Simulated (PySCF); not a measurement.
H2F4Ga2, singlet, at the geometry of the source list. Base run: B3LYP/3-21G in PySCF.

The PySCF input:
```python
from pyscf import gto, scf, dft

mol = gto.M(
    atom='''
Ga    1.265100    0.000000    0.000000
Ga   -1.265100    0.000000   -0.000000
H    -0.000000    1.332700   -0.000000
F     2.082900   -0.000000    1.527400
F     2.082900   -0.000000   -1.527400
H    -0.000000   -1.332700   -0.000000
F    -2.082900   -0.000000    1.527400
F    -2.082900   -0.000000   -1.527400
''',
    basis='3-21g',
    charge=0,
    spin=0,
    verbose=4,
)

mf = dft.RKS(mol)
mf.xc = 'b3lyp'
mf.kernel()
mf.analyze()
```

The base run was repeated with changes; each row names its change, and settings that it needs were set with it.

```csv
change,ΔE vs base (mEh),SCF cycles,outcome
base,0.000,8,converged
conv_tol = 1e-12,0.000,19,converged
damp = 0.5; diis_start_cycle = 5,0.000,10,converged
conv_tol = 1e-11,0.000,13,converged
conv_tol = 1e-4,0.001,5,converged
init_guess = 1e,0.000,12,converged
DIIS = ADIIS,0.000,14,converged
conv_tol = 1e-7,0.000,7,converged
diis_space = 4,0.000,8,converged
solver = newton; init_guess = 1e,1378.9,-,another SCF solution
init_guess = huckel,0.000,9,converged
conv_tol_grad = 1e-7,0.000,9,converged
DIIS = EDIIS,-,50,not converged
```

A guess, shift, damping, solver or small numerical setting can't move a converged solution much, so rows marked as another SCF solution ended in a different state.
